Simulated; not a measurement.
Total energies of Mn(S2CMe)3 (C₆H₉MnS₆) from the program at PBE0-D4/def2-TZVP, gas phase (1 Eh = 27.2114 eV = 2625.5 kJ/mol). The reference geometry is relaxed at PBE-D4/def2-SVP.

| state | geometry | energy (Eh) |
| --- | --- | --- |
| charge 0 quintet | reference | -3773.21745 |
| charge -1 sextet | reference | -3773.30186 |
| charge 0 triplet | relaxed at PBE-D4/def2-SVP | -3773.19946 |
| free Mn atom (sextet) | – | -1150.76166 |
| free S atom (triplet) | – | -397.97371 |
| free C atom (triplet) | – | -37.80537 |
| free H atom (doublet) | – | -0.50104 |

Other spin states of the ions weren't run at this level and may lie lower.

(1) Work out the vertical electron affinity, to the sextet.

(2) Which of the charge 0 states is lowest, and how far above it are the others?

(3) What is the binding energy per atom against free atoms?

(1) E(charge 0 quintet) − E(charge -1 sextet) = -3773.21745 − (-3773.30186) = 0.08441 Eh = 2.30 eV. The basis lacks diffuse functions, which makes affinities too small.

(2) The quintet. triplet: -3773.19946 − (-3773.21745) = 0.01799 Eh = 47.2 kJ/mol.

(3) Atoms: 1 × (-1150.76166) + 6 × (-397.97371) + 6 × (-37.80537) + 9 × (-0.50104) = -3769.94550 Eh. Binding: -3769.94550 − (-3773.21745) = 3.27195 Eh = 89.03 eV, or 4.05 eV for each of 22 atoms (no zero-point energy, no counterpoise term).

At PBE0-D4/def2-TZVP the charge 0 quintet is spin-contaminated (final ⟨S²⟩ up to 6.18, 6.00 for a pure state).

Time and hardware: 3 timed runs behind this (PBE0-D4/def2-TZVP single point; inputs of 22 atoms) took 74 s to 4.8 min of wall time each, on 8 threads of Arm Neoverse V2. Launch command: `dft run in.yaml --threads 8 --pin off --events-out ev --progress --plain --max-ram 19148MiB`. The hosts were shared with other jobs. The program was a development build.
